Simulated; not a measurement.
Reaction (redistribution): `N[Si](N)(F)Cl` + `COB(F)Cl` → `CO[Si](N)(F)Cl` + `NB(F)Cl`

Computed with an electronic-structure code on PBE0-D4/def2-TZVP structures; ΔE is electronic, products minus reactants. CBS: MP2 limit from def2 TZ/QZ plus the TZ coupled-cluster correction, frozen cores. DFT in def2-TZVPP. B3LYP here is the variant with VWN-RPA as its local correlation; programs differ in this. Each species was taken in one conformer, which may not be the lowest.

| level | ΔE (kcal/mol) |
| --- | --- |
| PBE-D4 | -4.8 |
| B3LYP-D4 | -5.7 |

(1) What does CCSD(T)/CBS give? (Best estimate.)

Largest T1 diagnostic among the species: 0.012.

## Answers

(1) Computed: -5.3 kcal/mol. The listed levels differ from it by 0.5, -0.4 kcal/mol.

From BLYP to BHLYP (50 % exact exchange), in def2-TZVPP and without D4, ΔE moves by −0.7 kcal/mol. Leaving LDA and LC-ωPBE aside and taking each functional with its dispersion term where it has one, the values, not all of them listed here, spread over 1.4 kcal/mol, from BHLYP-D4 to revPBE-D4.

CCSD(T)/CBS has its own doubt, a few kJ/mol and more with outer-core shells, so smaller differences from it don't rank the levels.

Wall times of runs on species here (6 to 11 atoms): revPBE-D4/def2-TZVPP single point (4 runs), 1.2 to 2.1 s each; PBE0-D4/def2-TZVP vibrational analysis (4 runs), 78 s to 2.9 min each. They ran on 2 to 4 threads of Arm Neoverse V2 or Intel Xeon Platinum 8581C (where recorded). Some hosts were shared, and the program was a development build.
